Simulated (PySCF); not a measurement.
# Nuclear quadrupole coupling in InMe2(mmp)

Compound: InMe2(mmp), C7H17InO2.
Geometry (PBE0-D3(BJ)/def2-SVP, Å), atoms numbered from 1 in this order:
```xyz
27
C7H17InO2 angstrom
In     1.2935    0.3840    1.0278
C      0.9227   -0.0084    3.1180
H     -0.0890    0.3350    3.3763
H      1.6484    0.5122    3.7593
H      0.9979   -1.0868    3.3275
C      3.0725    0.2498   -0.1884
H      3.1338    1.1249   -0.8513
H      3.0111   -0.6542   -0.8135
H      3.9854    0.1958    0.4212
O     -0.2594    1.4919    0.2309
C     -0.9717    0.9067   -0.8055
C     -0.1625    0.8996   -2.1095
C     -2.2730    1.6817   -1.0001
C     -1.3339   -0.5362   -0.4166
O     -0.1471   -1.2104   -0.0193
C     -0.3478   -2.5151    0.4574
H      0.1602    1.9266   -2.3330
H      0.7381    0.2745   -2.0101
H     -0.7487    0.5208   -2.9618
H     -2.0319    2.7150   -1.2886
H     -2.8291    1.7189   -0.0518
H     -2.9143    1.2405   -1.7801
H     -1.7957   -1.0880   -1.2556
H     -2.0406   -0.5206    0.4339
H      0.6318   -2.9307    0.7298
H     -0.7992   -3.1515   -0.3231
H     -1.0039   -2.5216    1.3462
```

Field gradients from the PBE0/pcSseg-1 (def2-TZVP on In) density (PySCF, non-relativistic but for the core potentials past Kr), principal values in atomic units, ordered |Vxx| ≤ |Vyy| ≤ |Vzz|:

```json
{"atom": "O10", "Vxx": "-0.4085", "Vyy": "-1.3174", "Vzz": "1.7258"}
{"atom": "O15", "Vxx": "0.1484", "Vyy": "1.8154", "Vzz": "-1.9637"}
```

Problem. Find the asymmetry η = (Vxx − Vyy)/Vzz and the couplings χ = eQV/h (234.96 MHz × Q in barn × V in au), with Q(17O) = −0.0256 b.

Solution. 
```csv
atom,environment,nucleus,η,χzz (MHz),χxx (MHz),χyy (MHz)
O10,oxygen bonded to C and In,17O,0.53,-10.38,2.46,7.92
O15,oxygen bonded to 2 C and In,17O,0.85,11.81,-0.89,-10.92
```

The tensor is traceless: Vxx + Vyy + Vzz = 0.

Problem. What is Vzz at O10 in SI units (1 au = 9.71736 × 10²¹ V/m²)?

Solution. 1.7258 au = 16.770 × 10²¹ V/m².

Problem. And the gradient at the other heavy atoms, for which no coupling is worked out here?

Solution. 
```
atom                    environment  Vzz (au)     η
  C2    carbon bonded to In and 3 H     0.033  0.97
  C6    carbon bonded to In and 3 H    -0.021  0.99
 C11     carbon bonded to 3 C and O     0.198  0.44
 C12     carbon bonded to C and 3 H    -0.025  0.94
 C13     carbon bonded to C and 3 H    -0.033  0.88
 C14  carbon bonded to C, O and 2 H     0.468  0.13
 C16     carbon bonded to O and 3 H     0.413  0.03
```

Were the hydrogens deuterons (Q(2H) = 0.00286 b), χzz would run from 182 kHz (H24) to 205 kHz (H9 and H4).

The structure is a single PBE0-D3(BJ)/def2-SVP conformer in the gas phase; no vibrational or solvent corrections. Atoms past krypton carry effective core potentials; spin–orbit coupling is left out. A larger basis could move these couplings by a tenth or more.

Cost: the PBE0/pcSseg-1 In:def2-TZVP NMR shielding run behind this (27 atoms in its input) took 67 s of wall time on 2 threads of Intel Xeon Platinum 8488C, with a peak memory of 2.3 GiB. The host was shared with other jobs.
